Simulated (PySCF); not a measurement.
CH2NO, charge +1, singlet, at a GFN2-xTB geometry.

The PySCF input:
```python
from pyscf import gto, scf, dft, tdscf

mol = gto.M(
    atom='''
N    -1.101139    0.012625   -0.053004
C     0.146739   -0.001682    0.007063
O     1.264590   -0.014499    0.060872
H    -1.635986    0.886283   -0.051278
H    -1.653191   -0.848572   -0.107050
''',
    basis='cc-pvdz',
    charge=1,
    spin=0,
    verbose=3,
)

mf = dft.RKS(mol)
mf.xc = 'camb3lyp'
mf.kernel()
td = mf.TDDFT()
td.nstates = 5
td.kernel()
td.analyze()
```

Problem. What lowest excitation energy found does CAMB3LYP/cc-pVDZ, TDDFT run with PySCF give?

Solution. 6.33 eV

Problem. What number of basis functions does CAMB3LYP/cc-pVDZ, TDDFT give?

Solution. 52

Problem. Give the HOMO-LUMO gap at the level CAMB3LYP/cc-pVDZ, TDDFT.

Solution. 11.47 eV

Problem. Give the excitation energies found at the level CAMB3LYP/cc-pVDZ, TDDFT.

Solution. 6.33, 9.35, 9.90, 10.44, 11.30 eV

Problem. Give the HOMO energy at the level CAMB3LYP/cc-pVDZ, TDDFT.

Solution. -18.56 eV
